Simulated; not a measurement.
Values are calculated unless marked as measured or tabulated.
All-electron atom: Fe2+ in [Ne] 3s1.5 3p6 3d6 4p0.5 (fractional occupations, a model configuration). Code: a radial shooting solver on a logarithmic mesh with Libxc functionals. Model: scalar-relativistic Kohn-Sham, PBE, spin-polarised, spherical densities, finite nucleus; open shells are filled with parallel spins first; Fermi nuclear charge, rms radius 3.7377 fm.

Unscreened Slater integrals over Kohn-Sham orbitals (cm^-1). They are taken over the spin-up orbitals. Empty in this configuration: 4s.

integral    value
F0(4p,4p)   69085
F2(4p,4p)   36676
F0(4p,3d)   88322
F2(4p,3d)   20798
G1(4p,3d)  8736.8
G3(4p,3d)  7459.1
F0(4p,3p)   89802
F2(4p,3p)   17340
G0(4p,3p)  4429.5
G2(4p,3p)  5110.9
F0(4p,3s)   90149
G1(4p,3s)  5130.8
F0(4p,4s)   74577
G1(4p,4s)   49272
F0(3d,3d)  199800
F2(3d,3d)   92643
F4(3d,3d)   57676
F0(3d,3p)  214830
F2(3d,3p)  101710
G1(3d,3p)  126020
G3(3d,3p)   76444
F0(3d,3s)  219580
G2(3d,3s)   95835
F0(3d,4s)  102580
G2(3d,4s)   12744
F0(3p,3p)  233860
F2(3p,3p)  117110
F0(3p,3s)  239340
G1(3p,3s)  158700
F0(3p,4s)  104740
G1(3p,4s)  7211.4
F0(3s,3s)  245330
F0(3s,4s)  105240
G0(3s,4s)  5178.1
F0(4s,4s)   82024

Derived for the open shells (J is the average intra-shell exchange parameter used in DFT+U). 3d: Racah B = F2/49 - 5 F4/441 = 1237 cm^-1, C = 35 F4/441 = 4577 cm^-1, C/B = 3.70, F4/F2 = 0.623, J = (F2 + F4)/14 = 10740 cm^-1. 4p: J = F2/5 = 7335 cm^-1.

The calculation behind this took 0.22 s of wall time on one thread (processor not recorded).
